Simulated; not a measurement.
Input:

Input:
```yaml
crystal:
  periodic: [false, false, false]
  atoms:
    - {symbol: Cs, position_ang: [-0.00000000, -0.00000000, -0.33804873]}
    - {symbol: F, position_ang: [0.00000000, 0.00000000, 2.06585338]}
basis:
  gaussian:
    orbitals: def2-TZVP
hamiltonian:
  xc: {name: wB97X-V}
relax: {f_tol: 0.003, max_steps: 100}
```

Task: Which total energy does the run end on?

Result: -120.04793 Eh (wB97X-V/def2-TZVP). The basis has 60 functions.
